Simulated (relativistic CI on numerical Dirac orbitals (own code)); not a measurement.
Inner-shell lines of Ts LXXXIII

Computed by Dirac-Coulomb-Breit CI, KLI orbitals optimised for each configuration, model QED (radiative potential, 1s self-energy scaled to tabulated hydrogen-like ionisation energies up to Z = 110 and extrapolated), valence Slater integrals scaled by 0.85 (own radial code, finite nucleus).

Configurations in the expansion (outside the closed core [Ne] 3s2 3d10): 3p⁶4s²4p⁵, 3p⁵4s²4p⁵4d, 3p⁵4s²4p⁵5s, 3p⁵4s²4p⁵5d, 3p⁵4s4p⁶5d, 3p⁵4s4p⁶5s, 3p⁶4s4p⁶. Levels of other configurations are missing.

The table holds the strongest lines. The upper levels have an inner-shell vacancy. Auger decay, open to those above the ionisation limit, is not computed, and radiative decays to configurations outside the model are missing too. Absolute energies can be off by a few tenths of a per cent, and at this charge the scaling can make term splittings too narrow, so close lines can change order. LS names give the leading component, which can be well under half, for lower levels too. Brackets number the levels in order of energy.

```tsv
E (eV)	Upper	Lower	A (s⁻¹)	gA (s⁻¹)
7107.6	3p⁵4s²4p⁵4d ⁴D3/2 [33]	3p⁶4s²4p⁵ ²P°1/2 [2]	9.12e+13	3.65e+14
7302.1	3p⁵4s²4p⁵4d ²D5/2 [18]	3p⁶4s²4p⁵ ²P°3/2 [1]	1.16e+14	6.98e+14
7306.5	3p⁵4s²4p⁵4d ²P3/2 [19]	3p⁶4s²4p⁵ ²P°3/2 [1]	1.40e+14	5.60e+14
7310.5	3p⁵4s²4p⁵4d ²D5/2 [21]	3p⁶4s²4p⁵ ²P°3/2 [1]	8.27e+14	4.96e+15
7315.2	3p⁵4s²4p⁵4d ²P1/2 [23]	3p⁶4s²4p⁵ ²P°3/2 [1]	6.17e+14	1.23e+15
7317.7	3p⁵4s²4p⁵4d ²P3/2 [26]	3p⁶4s²4p⁵ ²P°3/2 [1]	8.36e+14	3.35e+15
7318.8	3p⁵4s²4p⁵4d ²P1/2 [39]	3p⁶4s²4p⁵ ²P°1/2 [2]	9.86e+14	1.97e+15
7321.7	3p⁵4s²4p⁵4d ²D3/2 [42]	3p⁶4s²4p⁵ ²P°1/2 [2]	9.37e+14	3.75e+15
7342.6	3p⁵4s²4p⁵4d ²P1/2 [28]	3p⁶4s²4p⁵ ²P°3/2 [1]	3.32e+14	6.65e+14
8914.0	3p⁵4s²4p⁵5s ²D5/2 [49]	3p⁶4s²4p⁵ ²P°3/2 [1]	9.34e+13	5.60e+14
8933.7	3p⁵4s²4p⁵5s ²D3/2 [83]	3p⁶4s²4p⁵ ²P°1/2 [2]	1.03e+14	4.14e+14
9854.6	3p⁵4s²4p⁵5d ²D5/2 [66]	3p⁶4s²4p⁵ ²P°3/2 [1]	1.96e+14	1.18e+15
9855.8	3p⁵4s²4p⁵5d ²S1/2 [68]	3p⁶4s²4p⁵ ²P°3/2 [1]	4.54e+14	9.08e+14
9856.2	3p⁵4s²4p⁵5d ²P3/2 [69]	3p⁶4s²4p⁵ ²P°3/2 [1]	2.44e+14	9.76e+14
9857.4	3p⁵4s²4p⁵5d ²D5/2 [70]	3p⁶4s²4p⁵ ²P°3/2 [1]	7.63e+13	4.58e+14
9859.6	3p⁵4s²4p⁵5d ²P3/2 [72]	3p⁶4s²4p⁵ ²P°3/2 [1]	9.15e+13	3.66e+14
9873.2	3p⁵4s4p⁶5d ²P°3/2 [126]	3p⁶4s4p⁶ ²S1/2 [3]	3.02e+14	1.21e+15
9873.3	3p⁵4s²4p⁵5d ²D5/2 [77]	3p⁶4s²4p⁵ ²P°3/2 [1]	2.20e+14	1.32e+15
9873.3	3p⁵4s4p⁶5d ²P°1/2 [128]	3p⁶4s4p⁶ ²S1/2 [3]	5.13e+14	1.03e+15
9873.9	3p⁵4s²4p⁵5d ²P3/2 [78]	3p⁶4s²4p⁵ ²P°3/2 [1]	1.96e+14	7.84e+14
9877.1	3p⁵4s²4p⁵5d ²D3/2 [111]	3p⁶4s²4p⁵ ²P°1/2 [2]	2.59e+14	1.04e+15
9878.0	3p⁵4s²4p⁵5d ²P1/2 [113]	3p⁶4s²4p⁵ ²P°1/2 [2]	5.27e+14	1.05e+15
9878.3	3p⁵4s²4p⁵5d ²D3/2 [115]	3p⁶4s²4p⁵ ²P°1/2 [2]	2.63e+14	1.05e+15
9878.7	3p⁵4s4p⁶5d ²P°3/2 [131]	3p⁶4s4p⁶ ²S1/2 [3]	2.16e+14	8.65e+14
10628.1	3p⁵4s²4p⁵4d ⁴P1/2 [92]	3p⁶4s²4p⁵ ²P°3/2 [1]	1.92e+14	3.83e+14
10631.7	3p⁵4s²4p⁵4d ²D5/2 [93]	3p⁶4s²4p⁵ ²P°3/2 [1]	1.96e+14	1.18e+15
10632.9	3p⁵4s²4p⁵4d ²P3/2 [94]	3p⁶4s²4p⁵ ²P°3/2 [1]	2.22e+14	8.88e+14
10635.5	3p⁵4s²4p⁵4d ²D3/2 [134]	3p⁶4s²4p⁵ ²P°1/2 [2]	2.11e+14	8.46e+14
10653.4	3p⁵4s²4p⁵4d ²P1/2 [135]	3p⁶4s²4p⁵ ²P°1/2 [2]	2.27e+14	4.54e+14
13290.1	3p⁵4s²4p⁵5d ²D5/2 [148]	3p⁶4s²4p⁵ ²P°3/2 [1]	1.04e+14	6.25e+14
13293.9	3p⁵4s²4p⁵5d ²F5/2 [150]	3p⁶4s²4p⁵ ²P°3/2 [1]	6.73e+13	4.04e+14
13294.3	3p⁵4s²4p⁵5d ²P3/2 [151]	3p⁶4s²4p⁵ ²P°3/2 [1]	1.66e+14	6.63e+14
13295.6	3p⁵4s²4p⁵5d ²D3/2 [167]	3p⁶4s²4p⁵ ²P°1/2 [2]	1.13e+14	4.52e+14
13297.9	3p⁵4s²4p⁵5d ²P1/2 [168]	3p⁶4s²4p⁵ ²P°1/2 [2]	1.74e+14	3.48e+14
13304.3	3p⁵4s4p⁶5d ²P°3/2 [177]	3p⁶4s4p⁶ ²S1/2 [3]	1.62e+14	6.47e+14
```

Cost: the run behind this took 0.4 s of wall time on one thread (processor not recorded).
